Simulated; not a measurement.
The numbers below are computed, except where a source is named.
Task: Valence configurations of Mt I (all share [Rn]). Code: a radial shooting solver on a logarithmic mesh with Libxc functionals. Model: Dirac Kohn-Sham, PBE, spin-unpolarised, spherical densities, point nucleus; open shells fill j = l - 1/2 first. Order these by energy: 5f14 6d7 7p2; 5f13.5 6d7 7s2 7p0.5; 5f14 6d7 7s2; 5f14 6d7 7s1 7p1; 5f14 6d6 7s2 7p1; 5f13 6d8 7s2; 5f14 6d8 7s1; 5f12.5 6d8 7s2 7p0.5; 5f13.5 6d8 7p1.5; 5f13.5 6d9 7p0.5.

Result: From the lowest, in eV above it: 5f14 6d7 7s2 0.000; 5f14 6d6 7s2 7p1 2.853; 5f14 6d8 7s1 3.398; 5f14 6d7 7s1 7p1 5.759; 5f14 6d7 7p2 11.712; 5f13.5 6d7 7s2 7p0.5 22.957; 5f13.5 6d9 7p0.5 28.966; 5f13.5 6d8 7p1.5 31.674; 5f13 6d8 7s2 44.154; 5f12.5 6d8 7s2 7p0.5 70.086. A standard periodic table (an extrapolation for this element) lists [Rn] 5f14 6d7 7s2 as the ground configuration; this level of theory agrees among the configurations tried. The energies are those of spherical spin-averaged densities, not of single terms.

Timing: 10 timed runs behind this needed 0.26 to 0.28 s of wall time each (median 0.27 s), on one thread (processor not recorded).
